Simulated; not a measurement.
Results of a calculation; reference values are marked as such.
Th LXII, configuration [Ar] 3d10 4s1. Level of theory: scalar-relativistic Kohn-Sham, LDA (Slater exchange, VWN5 correlation), spin-polarised, spherical densities, finite nucleus; open shells are filled with parallel spins first (spin-orbit coupling, left out, can overturn this in heavy ions); Fermi nuclear charge, rms radius 5.7848 fm (a radial shooting solver on a logarithmic mesh with Libxc functionals).

Normalised radial functions P(r) = r R(r), r in bohr:

r	3d up
0.002048	0.0007
0.002582	0.0012
0.003283	0.0023
0.00414	0.0042
0.005263	0.0079
0.006637	0.0144
0.008437	0.0268
0.01064	0.0484
0.01353	0.0880
0.0172	0.1570
0.02169	0.2684
0.02757	0.4531
0.03477	0.7234
0.0442	1.1163
0.05574	1.5979
0.07085	2.1417
0.08936	2.5887
0.1136	2.7941
0.1444	2.5943
0.1821	2.0222
0.2315	1.2420
0.292	0.5860
0.3712	0.1864
0.4681	0.0392
0.595	0.0043
0.7504	0.0002
0.954	0.0000

3d up: eigenvalue -6868.1 eV, 0 radial nodes, <r> = 0.138 bohr, 90 % of the charge inside 0.212 bohr.

Cost: the calculation behind this needed 0.16 s (wall time) on one thread (processor not recorded).
